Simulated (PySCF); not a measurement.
## AtBr and its ions

PBE; At cc-pVDZ-PP with ECP60, Br cc-pVDZ-PP with ECP10; scalar-relativistic core potentials (PySCF 2.14). Neutral (UKS): singlet (closed shell), Re = 2.620 Å, ωe = 226 cm⁻¹, De = 2.18 eV, HOMO -6.23 eV, LUMO -4.74 eV.

AtBr⁺ (UKS): doublet (π ↑), Re = 2.538 Å, ωe = 252 cm⁻¹. The energies at the minima are -679.34534 hartree for AtBr and -678.99966 for AtBr⁺.

(1) Work out the adiabatic ionisation energy, without and with harmonic zero-point energies (1 hartree = 27.2114 eV, 1 eV = 8065.5 cm⁻¹), and the change of the bond length.

These are scalar-relativistic numbers at best; spin–orbit coupling would shift them, the dissociation energy most. Counting both spins, an empty level lies below a filled one in some of these solutions, because spin and occupation are held. States were picked by a PBE0 search and need not be the measured ground states.

Answers

(1) At PBE: 0.34568 hartree = 9.406 eV between the minima; the zero-point term (252.0 − 226.0)/2 cm⁻¹ = +0.002 eV makes it 9.408 eV. Re changes by -8.2 pm against the neutral. Minus the HOMO energy is 6.23 eV, -3.18 eV from the value between the minima; self-interaction puts the Kohn–Sham level too high, less so with exact exchange. The electron leaves a π orbital, and the shorter bond of the ion fits an antibonding orbital, or a change in how ionic the bond is.
